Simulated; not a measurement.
The praseodymium ion Pr3+, configuration [Kr] 4d10 4f2 5s1.5 5p6 5d0.5 (fractional occupations, a model configuration).

All-electron calculation, scalar-relativistic Kohn-Sham, PBEsol, spin-polarised, spherical densities, point nucleus; open shells are filled with parallel spins first (spin-orbit coupling, left out, can overturn this in heavy ions). Program: a radial shooting solver on a logarithmic mesh with Libxc functionals.

Energy parts (eV):
part                      energy
total                 -251209.39
kinetic                266803.56
electron-nucleus      -607817.77
Hartree                 95554.80
exchange-correlation    -5749.98

Orbitals (lengths in bohr, moments of r in powers of bohr; <r^-3> diverges for s and p1/2; r(max) is where P^2 peaks; r(90%) holds 90 % of the orbital's charge):
| orbital | occ. | eigenvalue (eV) | <r^-3> | r(90%) | r(max) | <r^2> |
|---|---|---|---|---|---|---|
| 1s up | 1 | -41830.76 | - | 0.0435 | 0.01542 | 0.0007900 |
| 1s down | 1 | -41830.71 | - | 0.0435 | 0.01542 | 0.0007900 |
| 2s up | 1 | -6757.057 | - | 0.159 | 0.08728 | 0.01254 |
| 2s down | 1 | -6756.995 | - | 0.159 | 0.08728 | 0.01254 |
| 2p up | 3 | -6050.041 | 8478 | 0.147 | 0.07029 | 0.01001 |
| 2p down | 3 | -6049.986 | 8478 | 0.147 | 0.07029 | 0.01001 |
| 3s up | 1 | -1483.988 | - | 0.400 | 0.2492 | 0.08485 |
| 3s down | 1 | -1483.352 | - | 0.400 | 0.2492 | 0.08481 |
| 3p up | 3 | -1260.102 | 1711 | 0.405 | 0.2440 | 0.08488 |
| 3p down | 3 | -1259.466 | 1712 | 0.405 | 0.2440 | 0.08482 |
| 3d up | 5 | -945.5488 | 234.0 | 0.387 | 0.2005 | 0.07225 |
| 3d down | 5 | -945.0376 | 234.2 | 0.387 | 0.2005 | 0.07217 |
| 4s up | 1 | -321.4512 | - | 0.893 | 0.5786 | 0.4359 |
| 4s down | 1 | -319.7580 | - | 0.892 | 0.5785 | 0.4356 |
| 4p up | 3 | -248.1367 | 372.4 | 0.957 | 0.6039 | 0.4920 |
| 4p down | 3 | -246.4247 | 372.6 | 0.956 | 0.6038 | 0.4915 |
| 4d up | 5 | -143.2405 | 42.04 | 1.09 | 0.6343 | 0.6057 |
| 4d down | 5 | -141.4800 | 42.09 | 1.08 | 0.6340 | 0.6049 |
| 5s up | 1 | -67.6925 | - | 2.08 | 1.329 | 2.379 |
| 5s down | 0.5 | -66.0258 | - | 2.10 | 1.333 | 2.403 |
| 5p up | 3 | -48.8370 | 58.30 | 2.40 | 1.487 | 3.103 |
| 5p down | 3 | -47.3727 | 56.97 | 2.42 | 1.495 | 3.151 |
| 4f up | 2 | -32.3396 | 5.029 | 1.69 | 0.6759 | 1.263 |
| 4f down | 0 | -30.5561 | 5.011 | 1.71 | 0.6753 | 1.288 |
| 5d up | 0.5 | -25.1098 | 4.247 | 3.33 | 1.926 | 5.748 |
| 5d down | 0 | -24.0772 | 4.040 | 3.39 | 1.946 | 5.926 |

The highest occupied level is 5d up at -25.110 eV. The configuration is held as typed, so some empty levels lie below it. The density falls to 0.001 e/bohr^3 at r = 3.53 bohr. Summed over all electrons, <r^2> = 39.10 bohr^2, which gives a Langevin (diamagnetic) susceptibility term of -31 x 10^-6 cm^3/mol.

Run time: the run behind this took 0.25 s on one thread (processor not recorded).
